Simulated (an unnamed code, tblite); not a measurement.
Cost and result up the ladder for the cluster GeC₃ (4 atoms). The state is a singlet with charge 0. Geometry: PBE-D4/def2-TZVP.

Cartesian coordinates in Å:
```
Ge 0.485 0.166 -1.588
C -0.397 -0.133 1.311
C 0.496 -0.517 0.251
C -0.584 0.485 0.026
```

The unnamed code on 4 threads of Arm Neoverse V1 on a shared host; xTB runs through tblite. Times are rough, summed over both states, and most runs start from the orbitals of an earlier one. CCSD(T)/def2-TZVPP serves as the yardstick here, not as an exact answer. The other state is a triplet at its own geometry.

The xTB rows come from tblite. Correlated methods freeze 12 core orbitals; core or outer-core shells of Ge are correlated, in sets that lack core-valence functions. The structure comes from a short search, and lower isomers may exist.

Run but left out: HF/6-31G, HF/def2-TZVP, B3LYP-D4/6-31G, B3LYP-D4/def2-TZVP, r2SCAN0-D4/def2-TZVP, CAM-B3LYP-D4/def2-TZVP, LC-ωPBE/def2-TZVP, ωB97M-V/def2-TZVP, MP2/def2-TZVP (singlet: restricted singlet, unstable towards broken spin symmetry at other levels and untested here); RPA@PBE/def2-TZVP (singlet: restricted singlet, unstable towards broken spin symmetry).

Correlated methods converge slowly with the basis.

xTB has no spin-polarisation term.

```json
{"level": "GFN1-xTB", "functions": "21", "wall time": "-", "triplet − singlet (eV)": "1.42", "difference from CCSD(T)/def2-TZVPP (eV)": "0.67"}
{"level": "GFN2-xTB", "functions": "21", "wall time": "-", "triplet − singlet (eV)": "1.72", "difference from CCSD(T)/def2-TZVPP (eV)": "0.96"}
{"level": "PBE-D4/def2-TZVP (with forces)", "functions": "141", "wall time": "2.8 s", "triplet − singlet (eV)": "0.48", "difference from CCSD(T)/def2-TZVPP (eV)": "-0.27"}
{"level": "PBE0-D4/def2-TZVP", "functions": "141", "wall time": "3.4 s", "triplet − singlet (eV)": "0.52", "difference from CCSD(T)/def2-TZVPP (eV)": "-0.24"}
{"level": "r2SCAN-D4/def2-TZVP", "functions": "141", "wall time": "6.3 s", "triplet − singlet (eV)": "0.38", "difference from CCSD(T)/def2-TZVPP (eV)": "-0.38"}
{"level": "CCSD(T)/def2-TZVPP", "functions": "141", "wall time": "67 s", "triplet − singlet (eV)": "0.76", "difference from CCSD(T)/def2-TZVPP (eV)": "0.00"}
```
